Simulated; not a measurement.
Species: In XLIII. Configuration: 1s1 2s2 2p3 3p1 (not the ground configuration). Calculated with a radial shooting solver on a logarithmic mesh with Libxc functionals: scalar-relativistic Kohn-Sham, LDA (Slater exchange, Perdew-Wang correlation), spin-polarised, spherical densities, point nucleus; open shells are filled with parallel spins first (spin-orbit coupling, left out, can overturn this in heavy ions).

Local quantities along the radius. ELF = 1/(1 + alpha^2) is the electron localisation function; alpha = (tau - tau_W)/tau_unif compares the Pauli kinetic energy density with that of the uniform gas (summed over spins). tau is taken from the large components.

```
   r/bohr * ELF (the largest magnitude, 0.999, reaches the edge; | marks zero)
 0.001021 |                                                      *
 0.001267 |                                                      *
 0.001572 |                                                      *
 0.001952 |                                                      *
 0.002403 |                                                      *
 0.002982 |                                                      *
 0.003701 |                                                      *
 0.004593 |                                                      *
 0.005701 |                                                      *
 0.007075 |                                                      *
 0.008781 |                                                      *
  0.01081 |                                                      *
  0.01342 |                                                     *
  0.01665 |                                                    *
  0.02067 |                                                  *
  0.02565 |                                          *
  0.03184 |                             *
  0.03951 |                   *
  0.04865 |                  *
  0.06038 |                           *
  0.07494 |                                       *
    0.093 |                                             *
   0.1154 |                                              *
   0.1433 |                                       *
   0.1778 |                *
   0.2189 |       *
   0.2717 |             *
   0.3372 |                  *
   0.4185 |           *
   0.5194 | *
   0.6446 *
      0.8 *
```

On this mesh the ELF has minima near r = 0.044, 0.22 bohr, which separate the shells, and maxima near 0.10 (0.86), 0.34 (0.35).

Timing: the calculation behind this took 0.13 s (wall time) on one thread of Arm Neoverse N1. The host was shared with other jobs, which can slow a run.
